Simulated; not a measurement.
The numbers below are computed, except where a source is named.
All-electron atom: the copper ion Cu3+ in [Ar] 3d8 (the NIST ground configuration).

Code: a radial shooting solver on a logarithmic mesh with Libxc functionals. Model: scalar-relativistic Kohn-Sham, PBE, spin-polarised, spherical densities, finite nucleus; open shells are filled with parallel spins first; Fermi nuclear charge, rms radius 3.8823 fm.

Energy parts (eV):
| part | energy |
|---|---|
| total | -44963.197 |
| kinetic | 45635.070 |
| electron-nucleus | -107079.310 |
| Hartree | 18283.849 |
| exchange-correlation | -1802.805 |

Orbitals (lengths in bohr, moments of r in powers of bohr; r(max) is where P^2 peaks; r(90%) holds 90 % of the orbital's charge):
orbital,occ.,eigenvalue (eV),<r>,r(max),<r^4>,r(90%)
1s up,1,-8897.611,0.05213,0.03411,0.00003439,0.0931
1s down,1,-8897.614,0.05213,0.03411,0.00003439,0.0931
2s up,1,-1110.240,0.2353,0.1966,0.007418,0.364
2s down,1,-1108.958,0.2351,0.1966,0.007394,0.364
2p up,3,-964.5258,0.2065,0.1583,0.005537,0.338
2p down,3,-963.5640,0.2063,0.1582,0.005513,0.337
3s up,1,-161.7984,0.7047,0.6115,0.5294,1.05
3s down,1,-159.3219,0.7061,0.6120,0.5349,1.06
3p up,3,-118.8967,0.7354,0.6164,0.7026,1.13
3p down,3,-116.4652,0.7378,0.6172,0.7152,1.14
3d up,5,-49.9580,0.8506,0.5864,1.971,1.44
3d down,3,-47.6435,0.8639,0.5898,2.149,1.47

The highest occupied level is 3d down at -47.643 eV. The density falls to 0.001 e/bohr^3 at r = 2.65 bohr. Summed over all electrons, <r^2> = 12.89 bohr^2, which gives a Langevin (diamagnetic) susceptibility term of -10.2 x 10^-6 cm^3/mol. Spin moment in Bohr magnetons: 2.

Time and hardware: the run behind this took 0.14 s on one thread (processor not recorded).
